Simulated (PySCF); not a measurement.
Electronic structure of Rn (radon, neutral) at the M06 level

Configuration: [Xe] 4f14 5d10 6s2 6p5 6d1, one real determinant (an excited configuration). Calculation: PySCF 2.14, in aug-cc-pVQZ-DK3; the spin-free X2C one-electron Hamiltonian (Gaussian nucleus).

- Total energy: -23559.27 hartree
- One-electron energy: -32123.04 hartree
- Hartree (Coulomb) energy: 8994.78 hartree
- Exchange-correlation energy: -431.01 hartree
- ⟨S²⟩: 2.0015
- ⟨L²⟩: 7.986
- Sum of ⟨r⟩: 53.66 bohr
- Sum of ⟨r²⟩: 88.65 bohr²
- Traceless quadrupole moment −½Σ⟨3z² − r²⟩ along its main axis: -1.95 e·bohr²
- Langevin diamagnetic susceptibility: -70.2 ×10⁻⁶ cm³/mol
- Time after the integrals: roughly 20 core-seconds

```json
{"shell": "1s α", "electrons": "1", "mean orbital energy (eV)": "-98342.4", "spread (eV)": "0", "rms radius, mean of both spins (bohr)": "0.0170"}
{"shell": "1s β", "electrons": "1", "mean orbital energy (eV)": "-98342.4", "spread (eV)": "0", "rms radius, mean of both spins (bohr)": "0.0170"}
{"shell": "2s α", "electrons": "1", "mean orbital energy (eV)": "-17966.3", "spread (eV)": "0", "rms radius, mean of both spins (bohr)": "0.0683"}
{"shell": "2s β", "electrons": "1", "mean orbital energy (eV)": "-17966.3", "spread (eV)": "0", "rms radius, mean of both spins (bohr)": "0.0683"}
{"shell": "2p α", "electrons": "3", "mean orbital energy (eV)": "-15330.1", "spread (eV)": "0.059", "rms radius, mean of both spins (bohr)": "0.0635"}
{"shell": "2p β", "electrons": "3", "mean orbital energy (eV)": "-15330.0", "spread (eV)": "0.011", "rms radius, mean of both spins (bohr)": "0.0635"}
{"shell": "3s α", "electrons": "1", "mean orbital energy (eV)": "-4434.4", "spread (eV)": "0", "rms radius, mean of both spins (bohr)": "0.174"}
{"shell": "3s β", "electrons": "1", "mean orbital energy (eV)": "-4434.4", "spread (eV)": "0", "rms radius, mean of both spins (bohr)": "0.174"}
{"shell": "3p α", "electrons": "3", "mean orbital energy (eV)": "-3680.5", "spread (eV)": "0.119", "rms radius, mean of both spins (bohr)": "0.178"}
{"shell": "3p β", "electrons": "3", "mean orbital energy (eV)": "-3680.5", "spread (eV)": "0.078", "rms radius, mean of both spins (bohr)": "0.178"}
{"shell": "3d α", "electrons": "5", "mean orbital energy (eV)": "-2915.2", "spread (eV)": "0.112", "rms radius, mean of both spins (bohr)": "0.163"}
{"shell": "3d β", "electrons": "5", "mean orbital energy (eV)": "-2915.1", "spread (eV)": "0.078", "rms radius, mean of both spins (bohr)": "0.163"}
{"shell": "4s α", "electrons": "1", "mean orbital energy (eV)": "-1072.5", "spread (eV)": "0", "rms radius, mean of both spins (bohr)": "0.379"}
{"shell": "4s β", "electrons": "1", "mean orbital energy (eV)": "-1072.5", "spread (eV)": "0", "rms radius, mean of both spins (bohr)": "0.379"}
{"shell": "4p α", "electrons": "3", "mean orbital energy (eV)": "-822.73", "spread (eV)": "0.245", "rms radius, mean of both spins (bohr)": "0.405"}
{"shell": "4p β", "electrons": "3", "mean orbital energy (eV)": "-822.69", "spread (eV)": "0.184", "rms radius, mean of both spins (bohr)": "0.405"}
{"shell": "4d α", "electrons": "5", "mean orbital energy (eV)": "-535.34", "spread (eV)": "0.247", "rms radius, mean of both spins (bohr)": "0.427"}
{"shell": "4d β", "electrons": "5", "mean orbital energy (eV)": "-535.31", "spread (eV)": "0.201", "rms radius, mean of both spins (bohr)": "0.427"}
{"shell": "4f α", "electrons": "7", "mean orbital energy (eV)": "-227.66", "spread (eV)": "0.262", "rms radius, mean of both spins (bohr)": "0.442"}
{"shell": "4f β", "electrons": "7", "mean orbital energy (eV)": "-227.62", "spread (eV)": "0.215", "rms radius, mean of both spins (bohr)": "0.442"}
{"shell": "5s α", "electrons": "1", "mean orbital energy (eV)": "-211.69", "spread (eV)": "0", "rms radius, mean of both spins (bohr)": "0.818"}
{"shell": "5s β", "electrons": "1", "mean orbital energy (eV)": "-211.57", "spread (eV)": "0", "rms radius, mean of both spins (bohr)": "0.818"}
{"shell": "5p α", "electrons": "3", "mean orbital energy (eV)": "-138.34", "spread (eV)": "0.505", "rms radius, mean of both spins (bohr)": "0.921"}
{"shell": "5p β", "electrons": "3", "mean orbital energy (eV)": "-138.26", "spread (eV)": "0.332", "rms radius, mean of both spins (bohr)": "0.921"}
{"shell": "5d α", "electrons": "5", "mean orbital energy (eV)": "-52.751", "spread (eV)": "0.575", "rms radius, mean of both spins (bohr)": "1.14"}
{"shell": "5d β", "electrons": "5", "mean orbital energy (eV)": "-52.670", "spread (eV)": "0.407", "rms radius, mean of both spins (bohr)": "1.14"}
{"shell": "6s α", "electrons": "1", "mean orbital energy (eV)": "-25.946", "spread (eV)": "0", "rms radius, mean of both spins (bohr)": "1.99"}
{"shell": "6s β", "electrons": "1", "mean orbital energy (eV)": "-25.006", "spread (eV)": "0", "rms radius, mean of both spins (bohr)": "1.99"}
{"shell": "6p α", "electrons": "3", "mean orbital energy (eV)": "-11.260", "spread (eV)": "1.069", "rms radius, mean of both spins (bohr)": "2.56"}
{"shell": "6p β", "electrons": "2", "mean orbital energy (eV)": "-10.404", "spread (eV)": "0", "rms radius, mean of both spins (bohr)": "2.56"}
{"shell": "6d α", "electrons": "1", "mean orbital energy (eV)": "-0.239", "spread (eV)": "0", "rms radius, mean of both spins (bohr)": "4.69"}
```

⟨L²⟩ = 7.99 against 12 for a pure F term, so this real determinant mixes terms. Spin-orbit coupling, absent here, splits the open shell strongly. The outer electron is Rydberg-like, and this basis confines it to a smaller radius and binds it less than a complete one would.

Densities and radii are taken from the X2C orbitals without a picture-change correction, which distorts them close to the nucleus.
